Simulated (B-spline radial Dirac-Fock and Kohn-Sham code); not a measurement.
# EELS cross sections of the Sg P2 (6p1/2) edge

System: neutral seaborgium in the configuration [Rn] 5f14 6d4 7s2 (predicted ground configuration). Method: the first Born approximation with generalised oscillator strengths from a Dirac-Hartree-Slater potential (longitudinal and transverse terms; continuum final states only, so no white lines or fine structure). Computed with a radial atomic solver. The edge is taken at 65.76 eV (orbital energy of the model).

Input of the calculation (task.json; shells as n, l, electrons):

```json
{"items": [{
  "Z": 106,
  "q": 0,
  "cfg": [[1, 0, 2], [2, 0, 2], [2, 1, 6], [3, 0, 2], [3, 1, 6], [3, 2, 10], [4, 0, 2], [4, 1, 6], [4, 2, 10], [4, 3, 14], [5, 0, 2], [5, 1, 6], [5, 2, 10], [5, 3, 14], [6, 0, 2], [6, 1, 6], [6, 2, 4], [7, 0, 2]],
  "A": 269,
  "rrms": 5.9666,
  "do": "eels",
  "beams": [[60, 20], [60, 100], [80, 50], [100, 5], [100, 100], [120, 5], [120, 10], [200, 5], [200, 10], [200, 20], [300, 5], [300, 10], [300, 50], [300, 100]]
}]}
```

Run with: `python xray2_run.py task.json out`

Generalised oscillator strength df/dE of the whole subshell in 10⁻³ per eV, against momentum transfer:

| q (1/a₀) | 1 eV above | 15 eV above | 50 eV above | 200 eV above |
| --- | --- | --- | --- | --- |
| 0.0400 | 28.9 | 21.5 | 7.18 | 0.615 |
| 0.0527 | 28.9 | 21.5 | 7.19 | 0.616 |
| 0.0695 | 28.9 | 21.5 | 7.21 | 0.617 |
| 0.0916 | 28.9 | 21.6 | 7.24 | 0.618 |
| 0.121 | 28.9 | 21.6 | 7.29 | 0.621 |
| 0.159 | 28.8 | 21.7 | 7.37 | 0.626 |
| 0.210 | 28.8 | 21.9 | 7.52 | 0.635 |
| 0.277 | 28.6 | 22.2 | 7.77 | 0.651 |
| 0.365 | 28.4 | 22.6 | 8.20 | 0.678 |
| 0.481 | 27.9 | 23.2 | 8.93 | 0.726 |
| 0.634 | 26.9 | 23.9 | 10.1 | 0.814 |
| 0.836 | 24.8 | 24.2 | 11.9 | 0.977 |
| 1.10 | 21.0 | 23.0 | 14.4 | 1.29 |
| 1.45 | 15.0 | 18.6 | 16.4 | 1.89 |
| 1.91 | 8.41 | 11.2 | 15.2 | 3.07 |
| 2.52 | 3.76 | 4.93 | 9.40 | 5.03 |
| 3.33 | 1.31 | 1.76 | 3.97 | 6.38 |
| 4.39 | 0.169 | 0.283 | 0.954 | 4.45 |
| 5.78 | 0.00164 | 0.0108 | 0.0645 | 1.09 |
| 7.62 | 0.00439 | 0.0103 | 0.0225 | 0.113 |
| 10.0 | 0.00163 | 0.00284 | 0.00528 | 0.0266 |
| 13.2 | 9.32e-05 | 0.000333 | 0.000872 | 0.00695 |
| 17.5 | 3.78e-05 | 5.31e-05 | 8.34e-05 | 0.000702 |
| 23.0 | 1.49e-05 | 2.54e-05 | 4.44e-05 | 0.000132 |
| 30.3 | 1.20e-06 | 4.36e-06 | 9.79e-06 | 2.93e-05 |
| 40.0 | 4.99e-07 | 9.54e-07 | 1.82e-06 | 4.52e-06 |

As q goes to zero the values tend to the optical oscillator strength. At 200 eV above the edge the largest value on this grid is at q = 3.33 per a₀; a free electron at rest would take up the loss of 266 eV at q = 4.42 per a₀, where the Bethe ridge forms once the loss is well above the edge energy.
